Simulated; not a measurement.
`[CH3][Ti-]1([Cl])([Cl])[O]C=CC=[O+]1`, one more setting.

```yaml
crystal:
  periodic: [false, false, false]
  atoms:
    - {symbol: C, position_ang: [1.955529, -0.811765, -0.972997]}
    - {symbol: Ti, position_ang: [-0.049204, -1.164713, -0.644593]}
    - {symbol: Cl, position_ang: [0.344582, -3.255646, 0.009223]}
    - {symbol: Cl, position_ang: [-1.138159, -1.422919, -2.536863]}
    - {symbol: O, position_ang: [-0.135292, 0.868568, -0.776935]}
    - {symbol: C, position_ang: [-0.587165, 1.768122, -0.026024]}
    - {symbol: C, position_ang: [-1.173251, 1.541375, 1.218611]}
    - {symbol: C, position_ang: [-1.322805, 0.248511, 1.674960]}
    - {symbol: O, position_ang: [-0.941922, -0.794805, 1.055653]}
    - {symbol: H, position_ang: [2.408833, -1.707268, -1.398169]}
    - {symbol: H, position_ang: [2.396741, -0.605078, 0.008475]}
    - {symbol: H, position_ang: [2.077233, 0.049703, -1.629425]}
    - {symbol: H, position_ang: [-0.511348, 2.795965, -0.398707]}
    - {symbol: H, position_ang: [-1.535018, 2.370528, 1.808770]}
    - {symbol: H, position_ang: [-1.810653, 0.068721, 2.637423]}
basis:
  gaussian: {orbitals: cc-pVDZ}
magnetization: {spin_polarized: true, initial_magnetization: 0}
hamiltonian: {xc: {name: RPBE}}
```

```sh
$ dft run in.yaml --threads 5 --pin off --events-out ev --progress --plain --max-ram 66560MiB --backend cpu
```

Output, abridged:

```
Functional definition: RPBE
2331 factors; their error is unknown
mean field evaluation 1: about -56487.1633 eV, gradient 5.8e1 eV
mean field evaluation 2: about -56432.6485 eV, gradient 1.1e2 eV
mean field evaluation 4: about -56501.3052 eV, gradient 2.2e1 eV
mean field evaluation 8: about -56503.3750 eV, gradient 1.8e0 eV
mean field evaluation 16: about -56503.2822 eV, gradient 4.5e-3 eV
mean field -56503.28219212 eV, -2076.4573212603 hartree, gradient 3.1e-5 eV, S^2 0.000000; 0 other end points of the search recorded, 0 dependent functions left out
reference -56503.28227820 eV, -2076.4573244236 hartree; 51, 51 occupied and 142, 142 virtual orbitals, 2331 factors
Total energy: -56503.28227820 eV, -2076.4573244236 hartree
```

Hardware: 5 threads of an AMD EPYC 7R13 on a shared host. Wall time 7.5 s, peak host memory 1 GiB.
